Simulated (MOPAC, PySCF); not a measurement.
H8N2Si2, SMILES `[SiH2](N)N[SiH3]`, neutral singlet in the gas phase. 

Z-matrix (Å, degrees):
```
N
H 1 1.0114
Si 1 1.7214 2 114.87
N 3 1.7115 1 110.04 2 -51.14
H 4 1.0061 3 120.28 1 145.93
H 4 1.0065 5 111.87 3 -153.67
Si 1 1.7248 2 115.74 3 175.79
H 7 1.4840 1 108.23 2 163.10
H 7 1.4886 8 109.97 1 119.88
H 3 1.4887 4 103.87 5 23.36
H 3 1.4893 10 108.92 4 124.67
H 7 1.4901 8 108.26 9 116.75
```
Charge 0, spin multiplicity 1.

All levels are single points at this geometry (PBE0-D4/def2-TZVP); Pople sets use spherical d functions. Orbital energies aren't observables, and empty levels follow the basis.

```tsv
level	HOMO (eV)	LUMO (eV)	gap (eV)	dipole (D)	vertical IE, Delta-SCF (eV)
B3LYP-D3(BJ)/def2-TZVP in PySCF	-7.12	0.18	7.30	1.69	9.21
PBE-D3(BJ)/def2-TZVP in PySCF	-5.99	-0.42	5.57	1.78	–
PBE0-D4/def2-TZVP in PySCF	-7.35	0.41	7.76	1.72	9.26
B3LYP/3-21G in PySCF	-6.47	1.24	7.71	1.78	–
B3LYP/6-311+G** in PySCF	-7.13	-0.31	6.82	1.44	–
B3LYP/6-31G* in PySCF	-6.80	0.74	7.54	1.77	8.99
BP86/6-31G* in PySCF	-5.76	0.07	5.83	1.88	–
SVWN5/6-31G* in PySCF	-5.72	-0.13	5.60	1.89	8.66
HF/3-21G in PySCF	-10.29	4.73	15.02	1.56	–
HF/6-31G* in PySCF	-10.52	4.08	14.60	1.65	8.51
HF/STO-3G in PySCF	-7.58	12.68	20.26	0.58	–
PM6 in MOPAC	-9.90	0.24	10.15	2.02	–
PM7 in MOPAC	-9.49	0.90	10.38	0.90	–
```
